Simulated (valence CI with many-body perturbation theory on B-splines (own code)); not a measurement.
## Sg XXIV: one-electron terms

Computed by relativistic CI+MBPT: five valence electrons over a frozen Dirac-Fock core [Xe] 4f14 5d10, a basis of 7 s, 7 p, 7 d, 7 f, 4 g, 2 h functions for each j, with the one-electron correlation potential Σ1 (screened to all orders), the two-electron term Σ2, the three-electron term Σ3, Breit, model QED; selected single and double excitations, second order for the rest, scaled by the run's own slope (own B-spline code, finite nucleus).

No measured levels were compared; by estimate terms of the open shell hold to a few per cent of their energy, and close levels can change places; configurations with another count of f electrons can be misplaced by thousands of cm⁻¹. Among the levels kept, up to 1000 cm⁻¹ of a level comes from second order outside the variational space, and about a tenth of that is noise between levels of different J, which matters for small intervals. The start configuration was taken from a lighter ion of the sequence.

These are the spectroscopic orbitals of the CI (the correlating ones are not listed), shaped by the core and the other valence electrons. h is the expectation value of the core's Dirac-Fock operator, without the valence repulsion; Σ1 is computed up to l = 3 at one energy for each symmetry, that of its lowest orbital but kept below the first core excitation, so for empty shells it is not the orbital's own correlation shift; Breit and QED include the response of the core.

| Orbital | h (hartree) | Σ1 (cm⁻¹) | Breit (cm⁻¹) | QED (cm⁻¹) | ⟨r⟩ (bohr) |
| --- | --- | --- | --- | --- | --- |
| 6s1/2 | -24.503 | -25536 | 4522 | 3868 | 0.9164 |
| 7s1/2 | -15.421 | -8252 | 2239 | 1879 | 1.459 |
| 8s1/2 | -10.648 | -3881 | 1205 | 1025 | 2.135 |
| 6p1/2 | -22.91 | -25957 | 6950 | 621 | 0.9498 |
| 7p1/2 | -14.588 | -8326 | 3384 | 299 | 1.519 |
| 8p1/2 | -10.164 | -4020 | 1855 | 170 | 2.211 |
| 6p3/2 | -20.75 | -22294 | 2665 | 657 | 1.058 |
| 7p3/2 | -13.505 | -7756 | 1388 | 341 | 1.646 |
| 8p3/2 | -9.5329 | -3843 | 967 | 198 | 2.362 |
| 6d3/2 | -18.353 | -16228 | 1925 | -180 | 1.140 |
| 7d3/2 | -12.205 | -6522 | 1046 | -93.6 | 1.769 |
| 8d3/2 | -8.7491 | -3470 | 634 | -55.7 | 2.521 |
| 6d5/2 | -17.981 | -14721 | 1129 | -50.0 | 1.167 |
| 7d5/2 | -12.008 | -6084 | 625 | -24.9 | 1.801 |
| 8d5/2 | -8.6301 | -3274 | 397 | -14.5 | 2.558 |
| 5f5/2 | -24.666 | -23515 | 465 | -619 | 0.6928 |
| 6f5/2 | -15.081 | -10107 | 349 | -213 | 1.295 |
| 5f7/2 | -24.449 | -22301 | -627 | -455 | 0.7023 |
| 6f7/2 | -14.98 | -9974 | -66.0 | -151 | 1.306 |
| 5g7/2 | -17.842 |  | -954 | -224 | 0.8248 |
| 5g9/2 | -17.824 |  | -1268 | -194 | 0.8276 |

Among the shells of the start configuration 5f3 6s2, Σ1 is largest in size for 6s1/2, where it is 0.47 % of h.

Lowest root of each symmetry, sizes in configuration state functions:

| J | Parity | Roots | Reference | Variational | Second order | Change by selected CI (cm⁻¹) | Change by second order (cm⁻¹) |
| --- | --- | --- | --- | --- | --- | --- | --- |
| 1/2 | even | 9 | 44 | 31996 | 1223445 | -11375 | -73 |
| 3/2 | even | 18 | 82 | 31838 | 2339019 | -13045 | -285 |
| 5/2 | even | 23 | 106 | 30253 | 3117058 | -13109 | -509 |
| 7/2 | even | 26 | 113 | 29018 | 3652250 | -10399 | -547 |
| 9/2 | even | 26 | 107 | 29544 | 3857754 | -11224 | -591 |
| 11/2 | even | 22 | 87 | 29236 | 3274271 | -10092 | -470 |
| 13/2 | even | 17 | 64 | 29839 | 2962654 | -10329 | -416 |
| 15/2 | even | 13 | 43 | 30786 | 2210164 | -10894 | -338 |
| 17/2 | even | 9 | 25 | 31997 | 1748539 | -11602 | -200 |
| 19/2 | even | 4 | 10 | 30669 | 1256728 | -11678 | -66 |
| 21/2 | even | 2 | 3 | 25017 | 824600 | -12122 | -34 |
| 1/2 | odd | 4 | 56 | 31997 | 1373391 | -20534 | -88 |
| 3/2 | odd | 9 | 105 | 31979 | 2847395 | -19403 | -192 |
| 5/2 | odd | 11 | 133 | 31973 | 3771164 | -20151 | -337 |
| 7/2 | odd | 11 | 144 | 31995 | 4673255 | -18491 | -466 |
| 9/2 | odd | 10 | 139 | 31991 | 3971701 | -17567 | -339 |
| 11/2 | odd | 7 | 120 | 31982 | 4535135 | -17270 | -376 |
| 13/2 | odd | 5 | 89 | 31982 | 2928720 | -17716 | -329 |
| 15/2 | odd | 5 | 64 | 31997 | 2735977 | -18178 | -248 |
| 17/2 | odd | 2 | 37 | 30885 | 1722282 | -18955 | -100 |

Cost: the calculation behind this needed 32 min of wall time on one thread of Intel Xeon at 2.3 GHz. The host was shared with other jobs.
